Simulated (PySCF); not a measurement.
A species of formula CH9NSi2Te has this rotational fingerprint, computed with PBE0-D3(BJ)/def2-SVP geometry optimisation, gas phase, def2 core potentials past Kr in PySCF:

```
Rotational constants : A = 2028, B = 903.3, C = 664.4 MHz
Dipole components    : |μa| = 0.65 D, |μb| = 0.04 D, |μc| = 0.58 D
Inertial defect      : -47.95 u·Å²
κ                    : -0.65
```

Task: Which structure is it? (One computed conformer of each.)
A. `[CH3:1][Si@H:2]([NH2:3])[Te:4][SiH3:5]` with C1–Si2–N3–H 39° and -175°, C1–Si2–Te4–Si5 -99°
B. `[CH3:1][NH:2][SiH2:3][Te:4][SiH3:5]` with C1–N2–Si3–Te4 -63°, N2–Si3–Te4–Si5 -39°
C. `[CH3:1][Si@H:2]([TeH:3])[SiH2:4][NH2:5]` with C1–Si2–Te3–H -67°, C1–Si2–Si4–N5 173°, Si2–Si4–N5–H -42° and 179°

Result: C. It is C[Si@H]([TeH])[SiH2]N, an asymmetric top, point group C1. The candidates at the same level (rigid rotor, commonest isotopes):

```
               SMILES  A (MHz)  B (MHz)  C (MHz)  μa (D)  μb (D)  μc (D)  Δ (u·Å²)  point group           rotor
   CN[SiH2][Te][SiH3]     2063     1124    862.0    2.33    0.58    0.10   -108.23           C1  asymmetric top
C[Si@H]([TeH])[SiH2]N     2028    903.3    664.4    0.65    0.04    0.58    -47.95           C1  asymmetric top
 C[Si@H](N)[Te][SiH3]     2276     1007    844.0    2.21    0.53    0.68   -124.90           C1  asymmetric top
```

`CN[SiH2][Te][SiH3]` has C 30 % too high; `C[Si@H](N)[Te][SiH3]` has C 27 % too high. No structure here is proved a minimum.

Time and hardware: 3 timed runs behind this (PBE0-D3(BJ)/def2-SVP geometry optimisation; inputs of 14 atoms) took 87 s to 2.8 min of wall time each, on one thread of AMD EPYC 7R13 or Arm Neoverse V1. The hosts were shared, so the times are rough.
